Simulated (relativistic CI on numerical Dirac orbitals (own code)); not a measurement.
Radial Dirac CI calculation of Cd XII.

Command:

```sh
python run_levels.py task.json out
```

Input:

```
atom Cd  Z=48  charge=11  electrons=37
nucleus A=114  rms_radius_fm=4.6087
hamiltonian dirac-coulomb  breit=on  qed=on  c_scale=1
orbitals kli  potential=per-configuration
slater_scale 1
correlation none
mixing on
grid step=0.0125 r_max=16.8
scf mixing=0.4 start=green max_iterations=150 tolerance=2e-08 node_fill=0.01
configurations
  [Kr] 4d
  [Ar] 3d10 4s2 4p5 4d2
  [Kr] 4f
  [Ar] 3d10 4s2 4p4 4d3
  [Kr] 5s
end
```

Output:

```
SCF 1: [Kr] 4d
 iter      energy (Ha)   residual   last orbital (Ha)
    1     -5490.998464   4.09e+00    -14.62846
    2     -5541.607350   1.96e+00    -10.68679
    3     -5555.778583   1.61e-01     -8.01913
    4     -5555.849969   1.01e-01     -8.11849
    5     -5555.890522   9.74e-04     -7.96716
    6     -5555.890708   1.00e-03     -7.96830
    7     -5555.890586   2.27e-04     -7.96851
    8     -5555.890603   6.25e-06     -7.96822
    9     -5555.890604   4.01e-06     -7.96821
   10     -5555.890604   1.67e-08     -7.96821
SCF 2: [Ar] 3d10 4s2 4p5 4d2
 iter      energy (Ha)   residual   last orbital (Ha)
    1     -5488.026110   4.10e+00    -14.62846
    2     -5539.160130   1.96e+00    -10.66742
    3     -5553.342200   1.63e-01     -8.00787
    4     -5553.415203   9.61e-02     -8.11474
    5     -5553.450672   9.57e-04     -7.96902
    6     -5553.450868   9.38e-04     -7.96970
    7     -5553.450763   1.99e-04     -7.96991
    8     -5553.450777   7.19e-06     -7.96964
    9     -5553.450778   3.22e-06     -7.96964
   10     -5553.450778   3.36e-08     -7.96964
   11     -5553.450778   8.15e-09     -7.96964
SCF 3: [Kr] 4f
 iter      energy (Ha)   residual   last orbital (Ha)
    1     -5487.590280   4.12e+00    -11.37708
    2     -5538.986562   1.96e+00     -7.61872
    3     -5553.146432   1.70e-01     -5.46115
    4     -5553.228024   9.74e-02     -5.48782
    5     -5553.263913   1.41e-03     -5.35717
    6     -5553.264239   8.83e-04     -5.35813
    7     -5553.264111   3.51e-04     -5.35763
    8     -5553.264139   2.70e-05     -5.35730
    9     -5553.264143   8.48e-06     -5.35727
   10     -5553.264142   7.42e-08     -5.35727
   11     -5553.264142   1.14e-08     -5.35727
SCF 4: [Ar] 3d10 4s2 4p4 4d3
 iter      energy (Ha)   residual   last orbital (Ha)
    1     -5484.981417   4.11e+00    -14.62846
    2     -5536.653834   1.95e+00    -10.64859
    3     -5550.846804   1.65e-01     -7.99835
    4     -5550.920638   9.16e-02     -8.11173
    5     -5550.952059   1.21e-03     -7.97129
    6     -5550.952286   8.45e-04     -7.97127
    7     -5550.952199   1.58e-04     -7.97138
    8     -5550.952211   5.47e-06     -7.97116
    9     -5550.952211   3.26e-06     -7.97115
   10     -5550.952211   4.49e-08     -7.97115
   11     -5550.952211   4.89e-09     -7.97115
SCF 5: [Kr] 5s
 iter      energy (Ha)   residual   last orbital (Ha)
    1     -5491.886694   4.06e+00     -8.24088
    2     -5539.853890   1.95e+00     -6.84217
    3     -5553.555832   1.51e-01     -5.79628
    4     -5553.614568   9.78e-02     -5.80650
    5     -5553.653530   1.74e-03     -5.73695
    6     -5553.653633   8.07e-04     -5.73622
    7     -5553.653515   2.51e-04     -5.73591
    8     -5553.653541   3.20e-06     -5.73576
    9     -5553.653541   3.70e-06     -5.73576
   10     -5553.653540   1.54e-07     -5.73576
   11     -5553.653540   7.31e-09     -5.73576
orbital energies (Ha): 3p3/2 -30.6241  3d3/2 -23.5813  3d5/2 -23.3206  4s -11.9178  4p1/2 -10.5392  4p3/2 -10.2741  4d3/2 -8.0144  4d5/2 -7.9682
configuration averages (Ha): Dirac-Coulomb, Breit, QED
  4p6 4d                       -5555.890604    3.840229    2.564691
  4p5 4d2                      -5553.450778    3.834437    2.564450
  4p6 4f                       -5553.264142    3.838195    2.564888
  4p4 4d3                      -5550.952211    3.828626    2.564205
  4p6 5s                       -5553.653540    3.841635    2.566901
levels: no., configuration, term, J, E (cm-1), weight
   1 4p6 4d                 2D   3/2              0.0  0.98
   2 4p6 4d                 2D   5/2           9507.6  0.98
   3 4p5 4d2                4D*  1/2         480801.3  0.98
   4 4p5 4d2                4D*  3/2         483554.5  0.89
   5 4p5 4d2                4D*  5/2         488595.0  0.82
   6 4p5 4d2                4D*  7/2         496139.9  0.78
   7 4p5 4d2                2F*  5/2         505298.1  0.32
   8 4p5 4d2                4G*  9/2         506878.2  0.78
   9 4p5 4d2                4G*  7/2         507942.5  0.53
  10 4p5 4d2                4G*  11/2        508124.0  0.98
  11 4p5 4d2                4P*  5/2         511015.4  0.68
  12 4p5 4d2                4P*  3/2         515561.3  0.52
  13 4p5 4d2                4F*  3/2         518054.9  0.33
  14 4p6 5s                 2S   1/2         522718.0  1.00
lowest total energy -5549.626695 Ha
end: converged
```

Against the reference input this run has: node fill of the KLI weights 0.01. The reference run ends at -5549.629859 Ha with Breit and QED terms.

Run time about 0.32 s of CPU on one thread of Neoverse-V1 (shared host).
